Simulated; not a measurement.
The numbers below are computed, except where a source is named.
Dispersion coefficients C6 (hartree bohr^6) between ground-configuration atoms and ions, from the Casimir-Polder integral (3/pi) of alpha_A(iw) alpha_B(iw). Level of theory: scalar-relativistic Kohn-Sham, LB94 model potential, spin-polarised, spherical densities, finite nucleus; open shells are filled with parallel spins first (spin-orbit coupling, left out, can overturn this in heavy ions); Fermi nuclear charge, rms radius of each element as measured or else 0.836 A^(1/3) + 0.57 fm (a radial shooting solver on a logarithmic mesh with Libxc functionals). Response by self-consistent Sternheimer equations with the Hartree and adiabatic LDA kernel, the relativistic mass of each level held fixed and spin-orbit coupling left out. For heavy and open-shell atoms this level of theory can miss by tens of per cent.

| C6 | Cf | Cr3+ | Ta3+ | Sm2+ | Si+ |
|---|---|---|---|---|---|
| Cf | 1130 |  |  |  |  |
| Cr3+ | 56.14 | 5.410 |  |  |  |
| Ta3+ | 157.7 | 13.31 | 33.65 |  |  |
| Sm2+ | 205.6 | 16.86 | 42.91 | 54.89 |  |
| Si+ | 313.2 | 17.66 | 49.03 | 63.77 | 92.94 |

Static polarisabilities (bohr^3): Cf ([Rn] 5f10 7s2) 87.44, Cr3+ ([Ar] 3d3) 2.115, Ta3+ ([Xe] 4f14 5d2) 6.787, Sm2+ ([Xe] 4f6) 9.272, Si+ ([Ne] 3s2 3p1) 18.15. The combination rule 2 Ca Cb / ((alpha_b/alpha_a) Ca + (alpha_a/alpha_b) Cb) gives 65.86 for Si+-Sm2+, against 63.77 from the integral.

Timing: 5 timed runs behind this needed 0.86 to 4.9 s of wall time each (median 2.7 s), on one thread (processor not recorded).
